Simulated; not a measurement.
Input (B2PLYP/def2-TZVPD):

Input:
```yaml
crystal:
  periodic: [false, false, false]
  atoms:
    - {symbol: C, position_ang: [1.40089610, -0.12771822, -0.08619572]}
    - {symbol: C, position_ang: [0.22142190, -0.01764924, -0.01156384]}
    - {symbol: O, position_ang: [-1.12368377, 0.14763239, 0.10582275]}
    - {symbol: H, position_ang: [2.46176120, -0.23306503, -0.15847468]}
    - {symbol: H, position_ang: [-1.61110123, -0.55826995, 0.59022957]}
    - {symbol: H, position_ang: [-1.59509782, 0.48248062, -0.69177949]}
basis:
  gaussian:
    orbitals: def2-TZVPD
hamiltonian:
  xc: {name: B2PLYP}
total_charge: 1
magnetization: {spin_polarized: false}
correlation: {electrons: outside_noble_gas}
```

End of the output:

```
integrals: 0.12 GiB planned
943 factors; integrals over basis functions are off by at most 1.3e-3 eV
mean field: 0.48 GiB planned
mean field evaluation 1: about -4144.8747 eV, gradient 5.9e1 eV
mean field evaluation 2: about -4144.8760 eV, gradient 5.9e1 eV
mean field evaluation 4: about -4151.3299 eV, gradient 5.3e0 eV
mean field evaluation 8: about -4151.3791 eV, gradient 9.0e-2 eV
mean field evaluation 16: about -4151.3791 eV, gradient 1.3e-5 eV
mean field -4151.37914995 eV, -152.5603698547 hartree, gradient 3.8e-6 eV, S^2 0.000000; 0 other end points of the search recorded, 0 dependent functions left out
3 core orbitals not correlated
reference -4151.37926997 eV, -152.5603742656 hartree; 8, 8 occupied and 130, 130 virtual orbitals, 943 factors
second order -17.57409070 eV of doubles, -0.00000000 eV of singles
Total energy: -4156.12427446 eV, -152.7347499642 hartree
```
